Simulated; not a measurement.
The structure below was handed to an optimiser as a first guess. Ge3H7 (intended: SMILES [GeH2][GeH2][GeH3]), torsions set: Ge1-Ge2-Ge3-H8 = 90 deg, H4-Ge1-Ge2-Ge3 = 90 deg.

```xyz
10

Ge     1.7672     1.6613     0.2756
Ge    -0.2857     0.4698    -0.4263
Ge    -0.9606    -1.5195     0.7276
H      2.8452     0.9579    -0.6181
H      1.7050     2.9579    -0.6100
H     -1.4765     1.4350    -0.4695
H     -0.1873     0.1112    -1.9085
H     -1.8714    -1.2658     1.8956
H      0.1812    -2.3221     1.2801
H     -1.7171    -2.4858    -0.1464
```
Charge 0, spin multiplicity 2.

Problem. Describe the outcome of relaxing it with PBE0/def2-TZVP, unrestricted.

Solution. After 18 energy evaluations the energy has fallen by 0.380 eV and the intended bonds are there. The end point (C1): minimum. The set torsions now read 60, 55°.

Final geometry:
```xyz
10

Ge     1.4681     1.6838     0.1807
Ge    -0.4316     0.4500    -0.6825
Ge    -0.8650    -1.5078     0.6810
H      2.7402     0.8187     0.3112
H      1.8049     2.9594    -0.6221
H     -1.6583     1.3807    -0.6663
H     -0.1881     0.0217    -2.1462
H     -1.1613    -1.0852     2.1289
H      0.3631    -2.4323     0.6795
H     -2.0718    -2.2891     0.1359
```

At the end point <S²> = 0.75. Bonds are judged by distance (1.2 times the sum of covalent radii, 1.32 for bridging hydrogen, 1.5 where pieces are held stiffly; atoms across a flat four-ring of two O, N, S or halogen bridges, and doubly bridged s-block atoms, are not joined).
